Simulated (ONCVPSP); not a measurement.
PBE ONCV dataset for Be, scalar-relativistic all-electron reference.

```json
{"Element": "Be (Z = 4)", "Generator": "ONCVPSP 4.0.1", "Type": "optimised norm-conserving Vanderbilt (ONCV)", "Functional": "PBE", "Relativity": "scalar-relativistic", "Frozen core": "[He]", "Valence charge": "2", "Reference configuration": "2s2", "Partial waves": "2s: rc 2.20 bohr, ncon 5, nbas 9, qcut 3 1/bohr, 2 projectors, debl 3.2 Ha; p scattering state at 0.35 Ha: rc 2.25 bohr, ncon 4, nbas 7, qcut 4.4 1/bohr, 2 projectors, debl 2.1 Ha; d scattering state at 0.04 Ha: rc 2.00 bohr, ncon 5, nbas 9, qcut 5.2 1/bohr, 2 projectors, debl 0.4 Ha", "Local potential": "polynomial inside 1.35 bohr (lpopt 5, dvloc0 0 Ha)", "Core correction": "none"}
```

In the p channel the program set the typed energies aside and used 0.050, 2.150 Ha.

All-electron outer shells of the reference configuration (PBE, scalar-relativistic, ld1.x):

| shell | level (eV) | outermost node (bohr) | outermost maximum (bohr) |
| --- | --- | --- | --- |
| 1s | -106.21 | – | 0.27 |
| 2s | -5.61 | 0.59 | 2.04 |

Calculated quality:

```
Cutoffs needed      : 4.9 Ha and 34 Ha (the cutoffs (Ha) at which the residual kinetic energy of the hardest occupied pseudo-wave falls to 1 and 0.1 mHa per electron) The cutoffs count occupied waves only; projector 2 of the s channel, the hardest unoccupied one, needs 46 Ha at the loose tolerance.
Ghost test          : no bound ghost flagged; no localised positive-energy state flagged
Configuration tests : 1 of 4 tests not solved or not reliable
```

Generation and tests took about 2.2 s on one core of a shared server CPU.
